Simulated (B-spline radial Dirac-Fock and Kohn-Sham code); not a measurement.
## Compton profile of Lr⁹¹⁺

System: Lr⁹¹⁺, configuration 1s2 2s2 2p6 3s2.

Input of the calculation (task.json; shells as n, l, electrons):

```json
{"items": [{
  "Z": 103,
  "q": 91,
  "cfg": [[1, 0, 2], [2, 0, 2], [2, 1, 6], [3, 0, 2]],
  "A": 266,
  "rrms": 5.9465,
  "do": ["scatter"],
  "s": [0.0, 0.05, 0.1, 0.15, 0.2, 0.25, 0.3, 0.35, 0.4, 0.45, 0.5, 0.6, 0.7, 0.8, 0.9, 1.0, 1.1, 1.2, 1.4, 1.6, 1.8, 2.0, 2.5, 3.0, 3.5, 4.0, 5.0, 6.0],
  "pz": [0, 0.1, 0.2, 0.3, 0.4, 0.5, 0.6, 0.8, 1.0, 1.2, 1.4, 1.6, 1.8, 2.0, 2.5, 3.0, 4.0, 5.0, 7.0, 10.0, 15.0, 20.0, 30.0, 40.0, 60.0, 100.0],
  "hv_scatter": [2000, 10000, 17479.3, 20000, 30000, 50000, 500000, 1000000]
}]}
```

Run with: `python xray_run.py task.json out`

These are calculated numbers from an atomic code on a B-spline grid; the model is the impulse approximation on Dirac-Fock densities. pz is in atomic units of momentum; subshell profiles are per electron, for a selection of subshells; open shells are spread over both j values by their weights.

```tsv
pz	J total	J 1s1/2	J 2p1/2	J 3s1/2
0	0.2178	0.00613	0.0104	0.0443
0.8	0.2171	0.00612	0.0104	0.0440
1	0.2168	0.00612	0.0104	0.0439
1.2	0.2164	0.00612	0.0104	0.0437
1.4	0.2159	0.00612	0.0104	0.0435
1.6	0.2153	0.00612	0.0104	0.0432
1.8	0.2147	0.00612	0.0104	0.0429
2	0.2139	0.00612	0.0104	0.0426
2.5	0.2119	0.00612	0.0104	0.0416
3	0.2094	0.00611	0.0104	0.0405
4	0.2033	0.00611	0.0104	0.0378
5	0.1961	0.00610	0.0104	0.0346
7	0.1794	0.00607	0.0104	0.0274
10	0.1540	0.00601	0.0103	0.0170
15	0.1223	0.00586	0.0101	0.00655
20	0.1038	0.00567	0.00956	0.00405
30	0.07351	0.00517	0.00781	0.00344
40	0.04639	0.00458	0.00567	0.00155
60	0.01915	0.00336	0.00249	0.000180
100	0.005789	0.00161	0.000470	0.000113
```

J(0) = 0.2178. The 3s1/2 subshell gives the largest part, 41 %.

Mean momentum ⟨p⟩ by subshell (a.u.): 1s1/2 142, 2s1/2 50.8, 2p1/2 64.9, 2p3/2 48.1, 3s1/2 26.7.
